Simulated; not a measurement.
Species: Fm XI. Configuration: [Rn] 5f4 (the NIST ground configuration). All-electron calculation, scalar-relativistic Kohn-Sham, LB94 model potential, spin-polarised, spherical densities, finite nucleus; open shells are filled with parallel spins first (spin-orbit coupling, left out, can overturn this in heavy ions); Fermi nuclear charge, rms radius 5.89 fm (estimated from 0.836 A^(1/3) + 0.57 fm). Program: a radial shooting solver on a logarithmic mesh with Libxc functionals.

Radial electron density D(r) = 4 pi r^2 rho(r):

```
   r/bohr * D(r) (the largest magnitude, 201, reaches the edge; | marks zero)
 0.001198 |           *
 0.001384 |             *
 0.001611 |               *
  0.00186 |                  *
 0.002148 |                    *
 0.002481 |                       *
 0.002865 |                           *
 0.003336 |                              *
 0.003852 |                                 *
 0.004449 |                                   *
 0.005138 |                                      *
 0.005981 |                                       *
 0.006908 |                                        *
 0.007978 |                                        *
 0.009213 |                                       *
  0.01064 |                                     *
  0.01239 |                                   *
  0.01431 |                                  *
  0.01652 |                                   *
  0.01908 |                                     *
  0.02204 |                                        *
  0.02565 |                                              *
  0.02963 |                                                  *
  0.03421 |                                                      *
  0.03951 |                                                      *
  0.04563 |                                                   *
  0.05312 |                                               *
  0.06135 |                                           *
  0.07085 |                                           *
  0.08183 |                                               *
   0.0945 |                                                   *
     0.11 |                                                     *
   0.1271 |                                                *
   0.1467 |                                        *
   0.1695 |                                  *
   0.1957 |                                  *
   0.2278 |                                      *
   0.2631 |                                       *
   0.3039 |                                   *
   0.3509 |                          *
   0.4053 |                  *
   0.4718 |              *
   0.5449 |             *
   0.6293 |            *
   0.7268 |          *
   0.8461 |       *
   0.9771 |     *
    1.128 |    *
    1.303 |  *
    1.505 | *
    1.752 |*
    2.024 *
    2.337 *
    2.699 *
    3.117 *
    3.629 *
```

D(r) has 4 maxima, at r = 0.00719, 0.0374, 0.106, 0.255 bohr, and minima at 0.0150, 0.0659, 0.184 bohr, inside which lie 1.81, 10.72, 30.18 electrons.

Run time: the calculation behind this needed 0.32 s on one thread (processor not recorded).
